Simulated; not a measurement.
Molecular dynamics of C2H5BOS

Input:

```yaml
crystal:
  periodic: [false, false, false]
  atoms:
    - { symbol: O, position_ang: [-2.043413, 0.573392, 0.182052] }
    - { symbol: C, position_ang: [-0.396668, -0.191583, -0.579444] }
    - { symbol: C, position_ang: [0.453091, -0.685249, 0.554773] }
    - { symbol: B, position_ang: [1.69715, 0.004898, -0.120682] }
    - { symbol: S, position_ang: [0.697179, 1.075141, -1.177749] }
    - { symbol: H, position_ang: [-2.120171, 1.400854, -0.314673] }
    - { symbol: H, position_ang: [-1.689433, -0.180259, -0.637024] }
    - { symbol: H, position_ang: [0.198294, -0.112064, 1.463347] }
    - { symbol: H, position_ang: [0.401911, -1.759079, 0.790983] }
    - { symbol: H, position_ang: [2.885159, -0.177151, -0.158482] }
basis:
  gaussian: { orbitals: def2-SVP }
hamiltonian:
  xc: pbe0
  dispersion: d4
md:
  timestep: 0.5
  n_steps: 200
  ensemble: nve
  temperature: 100.0
  initial_velocities: maxwell_boltzmann
  seed: 7091
```

Command:

```bash
$ dft run input.yaml --threads 2 --pin off --max-ram 3072MiB --backend cpu --events-out ev --progress --plain --runs-dir out
```

It starts at the highest image of a converged band. Of that band: The profile has 2 maxima (images 2, 5) with wells between them (image 3): this band takes more than one step, which may be the mechanism or a detour left from its start path. A structure lower than the last end lies on the path between it and the top, so the climb from that side starts below the end, which may itself be a saddle point or a shallow side well. Neighbouring images differ by up to 2.2 eV, so the band resolves the path poorly. A vibrational analysis at the climbing image gives one clearly imaginary mode, 1125i cm⁻¹: a first-order saddle point.

Output, in part (step lines, the closing report, with atoms numbered from 0):

```
md step     0: t =     0.00 fs  T =   100.0 K  F+E_penalty+E_count = -15694.40878184 eV  E_kin = 0.103408 eV  conserved = -15694.30537384 eV  (29 SCF iters)
md step     1: t =     0.50 fs  T =    97.2 K  F+E_penalty+E_count = -15694.40581293 eV  E_kin = 0.100487 eV  conserved = -15694.30532638 eV  (27 SCF iters)
md step     2: t =     1.00 fs  T =    90.1 K  F+E_penalty+E_count = -15694.39835346 eV  E_kin = 0.093163 eV  conserved = -15694.30519071 eV  (27 SCF iters)
md step     3: t =     1.50 fs  T =    80.8 K  F+E_penalty+E_count = -15694.38853761 eV  E_kin = 0.083514 eV  conserved = -15694.30502409 eV  (27 SCF iters)
md step     4: t =     2.00 fs  T =    71.6 K  F+E_penalty+E_count = -15694.37896212 eV  E_kin = 0.074061 eV  conserved = -15694.30490124 eV  (27 SCF iters)
md step     5: t =     2.50 fs  T =    64.5 K  F+E_penalty+E_count = -15694.37154590 eV  E_kin = 0.066675 eV  conserved = -15694.30487061 eV  (27 SCF iters)
md step     6: t =     3.00 fs  T =    59.8 K  F+E_penalty+E_count = -15694.36678854 eV  E_kin = 0.061862 eV  conserved = -15694.30492699 eV  (27 SCF iters)
md step     7: t =     3.50 fs  T =    56.9 K  F+E_penalty+E_count = -15694.36384053 eV  E_kin = 0.058820 eV  conserved = -15694.30502053 eV  (27 SCF iters)
[... lines left out ...]
Total energy: -15694.47127292 eV, -576.7611811849 hartree
Atom 0 at    -2.771578     0.962374     0.399094 Å, force     1.051118    -0.151666    -1.095924 eV/Å
Atom 1 at     0.079758    -0.537530    -0.906641 Å, force     0.170027    -0.369045     0.026339 eV/Å
Atom 2 at     0.688700    -0.843970     0.446779 Å, force     0.198873     0.337102    -0.059870 eV/Å
Atom 3 at     1.811652     0.184108     0.038542 Å, force    -0.123211    -0.206085    -0.149472 eV/Å
Atom 4 at     0.779506     1.014664    -1.198329 Å, force    -0.134421     0.533385     0.107991 eV/Å
Atom 5 at    -2.185877     1.100710    -0.385800 Å, force    -0.727355     0.092867     0.898624 eV/Å
Atom 6 at    -2.876906     0.004802     0.342472 Å, force    -0.191303    -0.033341     0.149210 eV/Å
Atom 7 at     0.035196    -0.381690     1.215767 Å, force     0.048148    -0.266828    -0.152225 eV/Å
Atom 8 at     0.912384    -1.912483     0.624401 Å, force    -0.259317     0.227182     0.295706 eV/Å
Atom 9 at     3.017655     0.202124     0.035044 Å, force    -0.032559    -0.163571    -0.020378 eV/Å
Dipole moment:     0.369973    -0.138961     0.112381 e Å
```

The steps, from the saved trajectory:

```tsv
time (fs)	T (K)	potential energy less start (eV)	conserved less start (meV/atom)
0.0	100	0.000	0.00
3.0	60	0.042	0.04
6.0	38	0.065	0.05
9.0	60	0.041	0.03
12.0	99	0.001	0.02
15.0	105	-0.004	0.05
18.0	160	-0.062	0.03
21.0	229	-0.134	0.01
24.0	254	-0.159	0.04
27.0	272	-0.178	0.02
30.0	290	-0.197	0.02
33.0	301	-0.208	0.03
36.0	289	-0.195	0.04
39.0	298	-0.205	0.02
42.0	292	-0.198	0.02
45.0	251	-0.156	0.05
48.0	245	-0.150	0.03
51.0	255	-0.161	0.01
54.0	244	-0.148	0.04
57.0	242	-0.146	0.04
60.0	269	-0.174	0.01
63.0	270	-0.175	0.02
66.0	246	-0.150	0.06
69.0	293	-0.200	0.01
72.0	315	-0.222	0.00
75.0	272	-0.177	0.05
78.0	254	-0.158	0.04
81.0	276	-0.182	0.00
84.0	251	-0.156	0.03
87.0	197	-0.100	0.06
90.0	191	-0.094	0.02
93.0	190	-0.093	0.02
96.0	164	-0.066	0.06
99.0	165	-0.067	0.02
```

All steps were run. The conserved energy stayed within 0.065 meV per atom of its start (net change 0.04 meV per atom), so the integration is sound. The system heated up, since it started high on the potential surface and ran downhill. A run of 0.1 ps of so small a system gives no equilibrium averages. The orbitals stay closed-shell, which can raise the energy where a bond breaks towards radicals; this wasn't checked here.

The step under study would form O1–H7 and break C2–H7. These pairs go: O1–H7 1.17 → 0.97 Å, C2–H7 1.29 → 3.26 Å. In the last frame they stand as after the step (other bonds may differ from the relaxed reactants and products). It ends as C2H3BS + H2O. Pairs count as bonded within 1.25 times the sum of covalent radii (0.12 Å more for H–H).

Last frame:

```xyz
10
Properties=species:S:1:pos:R:3
O -2.772 0.962 0.399
C 0.080 -0.537 -0.907
C 0.689 -0.844 0.447
B 1.812 0.184 0.038
S 0.779 1.015 -1.198
H -2.186 1.101 -0.386
H -2.877 0.005 0.343
H 0.035 -0.382 1.216
H 0.912 -1.913 0.624
H 3.018 0.202 0.035
```

The run took 6.4 min on 2 threads of Arm Neoverse V2 (shared host), peak memory 0.2 GiB.
